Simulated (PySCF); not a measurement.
Compound: (ClGaNMe)3 ring, C₃H₉Cl₃Ga₃N₃.
Bonds: Ga1–Cl2, Ga1–N3, Ga1–N11, N3–C4, N3–Ga5, Ga5–Cl6, Ga5–N7, N7–C8, N7–Ga9, Ga9–Cl10, Ga9–N11, N11–C12. Hydrogens: H13, H14, H15 on C4; H16, H17, H18 on C8; H19, H20, H21 on C12.

The closed-shell ground state was solved at several levels (PySCF, density fitting, gas phase). Isolated species at its PBE0-D3(BJ)/def2-SVP geometry (one conformer only). Relativistic effects, spin–orbit coupling among them, are left out although an element past zinc is present.

```json
{"level": "CAM-B3LYP/def2-SVPD", "basis functions": "387", "total energy (Eh)": "-7438.3545", "HOMO (eV)": "-8.62", "LUMO (eV)": "-0.73", "gap (eV)": "7.89", "dipole (D)": "0.83"}
{"level": "PBE/pcSseg-1 (pcSseg-2 on Ga)", "basis functions": "408", "total energy (Eh)": "-7437.7241", "HOMO (eV)": "-5.95", "LUMO (eV)": "-2.31", "gap (eV)": "3.64", "dipole (D)": "0.74"}
{"level": "PBE0/pcSseg-1 (pcSseg-2 on Ga)", "basis functions": "408", "total energy (Eh)": "-7437.9435", "HOMO (eV)": "-7.22", "LUMO (eV)": "-1.39", "gap (eV)": "5.83", "dipole (D)": "0.81"}
```

(1) What might B3LYP/pcSseg-1 (pcSseg-2 on Ga) (408 basis functions) give for the same quantities?

(2) Over all these levels, which gives the widest orbital gap and which the narrowest?

(3) In the pcSseg-1 (pcSseg-2 on Ga) basis, how does the gap go with the fixed share of exact exchange?

(4) How far do the dipole and the HOMO energy spread over the levels?

## Answers

(1) Total energy -7439.6965 Eh, HOMO -6.98 eV, LUMO -1.67 eV, gap 5.31 eV, dipole 0.78 D.

(2) CAM-B3LYP/def2-SVPD (range-separated hybrid) has the widest, 7.89 eV, and PBE/pcSseg-1 (pcSseg-2 on Ga) (GGA) the narrowest, 3.64 eV. Functional and basis both differ between the two, so the spread mixes both effects.

(3) PBE (0 %) 3.64 eV; B3LYP (20 %) 5.31 eV; PBE0 (25 %) 5.83 eV. Each rise in the share widens the gap here.

(4) The dipole runs from 0.74 to 0.83 D (mean 0.79 D) and the HOMO from -8.62 to -5.95 eV.

Wall times with 21 atoms in the input: B3LYP/pcSseg-1 Ga:pcSseg-2 NMR shielding, 80 s; PBE/pcSseg-1 Ga:pcSseg-2 NMR shielding, 83 s; PBE0/pcSseg-1 Ga:pcSseg-2 NMR shielding, 98 s; TDDFT CAM-B3LYP/def2-SVPD, 2.8 min. They ran on 2 threads of AMD EPYC 9R45. The times give a sense of scale, and aren't a controlled comparison. The hosts were shared, so the times are rough.
